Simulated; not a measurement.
Reactions of CH$_{5}$AlClN (`[CH3][Al]([NH2])[Cl]`).

Calculated with an electronic-structure code (gas phase, PBE0-D4/def2-TZVP geometries, no zero-point term in ΔE). CCSD(T)/CBS adds triple-zeta CCSD(T) − MP2 to the extrapolated MP2 energy (def2 sets, frozen cores). This one scheme is used for every species, atoms too. DFT in def2-TZVPP. Open shells (•) are unrestricted, without spin–orbit coupling. Spin–orbit coupling would lower the free atoms: a little for Cl. def2 core potentials past Kr. For Hf, Sn outer-core shells are correlated without core-valence functions, so the limit isn't a true one: a few kJ/mol of doubt a bond, and 10 to 20 or more in all where bonds break to atoms. Each species was taken in one conformer, which may not be the lowest.

| reaction | LDA (SPW92) (eV) |
| --- | --- |
| `[CH3][Al]([NH2])[Cl]` + `[OH][Sn][Cl]` → `[CH3][Al]([Cl])[Cl]` + `[NH2][Sn][OH]` | 0.29 |
| `[CH3][Al]([NH2])[Cl]` → `[CH3][Al][NH2]`• + Cl• | 5.80 |
| `[CH3][Al]([NH2])[Cl]` + `B[SiH](Cl)O[SiH3]` → `[BH2][Al]([CH3])[NH2]` + `[SiH3]O[SiH](Cl)Cl` | 0.79 |
| `[CH3][Al]([NH2])[Cl]` + `OB(Cl)Cl` → `COB(Cl)Cl` + `[NH2][AlH][Cl]` | 0.98 |
| `[CH3][Al]([NH2])[Cl]` + NH₃ → `[NH2][Al]([NH2])[Cl]` + CH₄ | -0.82 |
| `[CH3][Al]([NH2])[Cl]` + H₂S → `[NH2][Al]([SH])[Cl]` + CH₄ | -1.07 |
| `[CH3][Al]([NH2])[Cl]` → `[NH2][Al][Cl]`• + `[CH3]`• | 4.23 |
| `[CH3][Al]([NH2])[Cl]` + `[NH2][Hf]([Cl])([Cl])[Cl]` → `[CH3][Al]([NH2])[NH2]` + `[Cl][Hf]([Cl])([Cl])[Cl]` | 0.00 |
| `[CH3][Al]([NH2])[Cl]` + CH₃OH → `C[O][Al]([NH2])[Cl]` + CH₄ | -1.27 |
| `[CH3][Al]([NH2])[Cl]` + `[SiH3]CBS` → `[CH3][Al]([Cl])[BH]S` + `NC[SiH3]` | 2.30 |

Question: Give the CCSD(T)/CBS values in the same order. (Best estimate.)

Answer: the program gave: 0.27, 5.43, 0.81, 1.02, -0.89, -1.14, 3.83, 0.01, -1.36, 2.38 eV.

Largest T1 diagnostic: 0.017, for `[NH2][Sn][OH]`.

Wall-clock times of runs on species here (3 to 11 atoms): PBE0-D4/def2-TZVPP single point (26 runs), 0.25 to 6.5 s each; PBE0-D4/def2-TZVP vibrational analysis (26 runs), 1.7 s to 4.2 min each. They ran on 2 to 4 threads of various AMD EPYC, Arm Neoverse and Intel Xeon processors (where recorded). Some hosts were shared with other jobs. The program was a development build.
